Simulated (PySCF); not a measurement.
Geometry (Å), atoms numbered from 1 in this order:
```xyz
21

Zn    0.992   -0.012    0.699
C     0.297   -0.049    2.575
H    -0.809   -0.017    2.623
H     0.655    0.804    3.178
H     0.600   -0.956    3.129
C     2.528    0.027   -0.583
H     2.207    0.233   -1.623
H     3.076   -0.933   -0.615
H     3.281    0.795   -0.334
N    -0.496    1.434   -0.278
C    -1.259    0.697   -1.271
C    -1.641   -0.675   -0.735
N    -0.451   -1.426   -0.377
H    -1.089    1.788    0.470
H    -0.004    2.225   -0.688
H    -2.174    1.221   -1.608
H    -0.622    0.569   -2.161
H    -2.248   -0.548    0.177
H    -2.285   -1.185   -1.476
H     0.041   -1.773   -1.199
H    -0.669   -2.224    0.216
```

How the numbers were obtained: structure optimised with PBE0-D3(BJ)/def2-SVP, shielding tensors at B3LYP/pcSseg-1 (pcSseg-2 on Zn) (GIAO), in PySCF (in vacuum, one conformer, non-relativistic Hamiltonian, equivalent nuclei averaged).

Shifts are taken against calculated references (same method and geometry level): TMS for 13C (σ = 179.24 ppm) and 1H (σ = 31.38 ppm); 15N (σ = 263.54 ppm) against NH3.

| atoms | nucleus | count | δ (ppm) |
| --- | --- | --- | --- |
| N10/N13 | 15N | 2 | 49.5 |
| C11/C12 | 13C | 2 | 44.8 |
| C2/C6 | 13C | 2 | ? |
| H16/H17/H18/H19 | 1H | 4 | ? |
| H3/H4/H5/H7/H8/H9 | 1H | 6 | -1.09 |
| H14/H15/H20/H21 | 1H | 4 | 0.88 |

Q: Estimate the values marked ?.

A: 
- C2/C6: -17.7 ppm, carbon bonded to Zn, 3 H
- H16/H17/H18/H19: 2.73 ppm, hydrogen on a carbon bonded to C, N

OH/NH shifts are gas-phase values; hydrogen bonding in solution moves them, usually downfield. Shifts are as computed, not scaled to solution data. Of 1313 compounds with measured shifts, 239 miss one by over three times the rms of a fit or turn the order of signals round; such compounds aren't used in these exercises. Experimental scales use liquid or dissolved standards, which lie at an offset from isolated NH3 (liquid NH3: subtract about 20 ppm).

The B3LYP/pcSseg-1 Zn:pcSseg-2 NMR shielding run behind this (21 atoms in its input) took 15 s (wall time) on 2 threads of AMD EPYC 9R45, with a peak memory of 2.1 GiB. The host was shared with other jobs.
